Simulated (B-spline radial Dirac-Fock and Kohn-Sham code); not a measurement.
Md⁺: non-radiative channels of the N5 vacancy

System: mendelevium as Md⁺ in the configuration 1s2 2s2 2p6 3s2 3p6 3d10 4s2 4p6 4d10 4f14 5s2 5p6 5d10 5f13 6s2 6p6 7s1.

Method: independent-particle radiative and Coulomb Auger rates from relativistic LDA hole-state orbitals, with Dirac-Fock energies. Computed with an atomic code on a B-spline grid. Kinetic energies are configuration averages from the vacuum level; the two-hole energies are estimated from single-hole states.

```
transition  kinetic energy (eV)  width (meV)  share (%)
   N5-N7O2                    –         1000       14.5
   N5-N7O3                    –          851       12.3
   N5-N6O5                    –          761       11.0
   N5-N7O4                    –          864       12.5
   N5-N7O5                    –         1490       21.4
   N5-N7P1                    –          176        2.5
   N5-N7P2                    –          153        2.2
   N5-N7O7                    –          132        1.9
   N5-O4O5                703.9          121        1.7
   N5-O5O5                719.6          134        1.9
```

A dash stands for an energy that rests on an unreliable hole state.

Coster-Kronig rates are the weakest part of this model and often come out 1.5 to 2.5 times too large. The listed channels hold 82 % of the non-radiative rate. Summed by principal shells, of 6.93 eV in all: NNO 77.6 %, NOO 14.4 %, NNP 6.9 %, NOP 0.9 %.
